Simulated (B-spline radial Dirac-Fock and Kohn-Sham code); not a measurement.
Form factor and incoherent scattering function of Ra¹⁵⁺

System: radium as Ra¹⁵⁺, [Xe] 4f14 5d5.

Input file task.json (cfg lists n, l and occupation; rrms is the nuclear radius in fm):

```json
{"items": [{
  "Z": 88,
  "q": 15,
  "cfg": [[1, 0, 2], [2, 0, 2], [2, 1, 6], [3, 0, 2], [3, 1, 6], [3, 2, 10], [4, 0, 2], [4, 1, 6], [4, 2, 10], [4, 3, 14], [5, 0, 2], [5, 1, 6], [5, 2, 5]],
  "A": 226,
  "rrms": 5.7211,
  "do": ["scatter"],
  "s": [0.0, 0.09, 0.11, 0.14, 0.16, 0.19, 0.23, 0.28, 0.33, 0.39, 0.47, 0.56, 0.67, 0.8, 0.95, 1.14, 1.36, 1.63, 1.94, 2.32, 2.77, 3.31, 3.95],
  "pz": [0, 0.1, 0.2, 0.3, 0.4, 0.5, 0.6, 0.8, 1.0, 1.2, 1.4, 1.6, 1.8, 2.0, 2.5, 3.0, 4.0, 5.0, 7.0, 10.0, 15.0, 20.0, 30.0, 40.0, 60.0, 100.0],
  "hv_scatter": [1000, 8047.8, 10000, 20000, 30000, 50000, 500000, 1000000]
}]}
```

Launch: `python xray_run.py task.json out`

Method: configuration-average Dirac-Fock orbitals. Computed with an atomic code on a B-spline grid. f₀ is the Fourier transform of the spherical electron density, S the Waller-Hartree incoherent function, and s = sin θ/λ. The electron scattering factor follows from the Mott-Bethe formula f_e = 0.023934 Å⁻¹·(Z − f₀)/s².

| s (Å⁻¹) | f₀ | S | f_e (Å) |
| --- | --- | --- | --- |
| 0 | 73.000 | 0.000 | – |
| 0.09 | 72.081 | 0.783 | 47.038 |
| 0.11 | 71.636 | 1.154 | 32.368 |
| 0.14 | 70.819 | 1.823 | 20.980 |
| 0.16 | 70.180 | 2.336 | 16.660 |
| 0.19 | 69.092 | 3.187 | 12.536 |
| 0.23 | 67.430 | 4.442 | 9.307 |
| 0.28 | 65.076 | 6.132 | 6.998 |
| 0.33 | 62.504 | 7.884 | 5.603 |
| 0.39 | 59.257 | 9.992 | 4.523 |
| 0.47 | 54.880 | 12.737 | 3.589 |
| 0.56 | 50.167 | 15.706 | 2.887 |
| 0.67 | 44.987 | 19.157 | 2.293 |
| 0.8 | 39.792 | 22.927 | 1.803 |
| 0.95 | 34.864 | 26.747 | 1.409 |
| 1.14 | 29.771 | 30.799 | 1.072 |
| 1.36 | 24.997 | 34.763 | 0.815 |
| 1.63 | 20.540 | 39.040 | 0.608 |
| 1.94 | 17.109 | 43.400 | 0.451 |
| 2.32 | 14.568 | 48.027 | 0.327 |
| 2.77 | 12.547 | 52.399 | 0.235 |
| 3.31 | 10.418 | 56.207 | 0.169 |
| 3.95 | 8.190 | 59.387 | 0.122 |

f₀ starts at the number of electrons, 73, and has fallen to half at s ≈ 0.90 Å⁻¹. The sum of ⟨r²⟩ over the electrons is 15.61 bohr². For an ion f_e diverges as s goes to zero, because of the net charge.
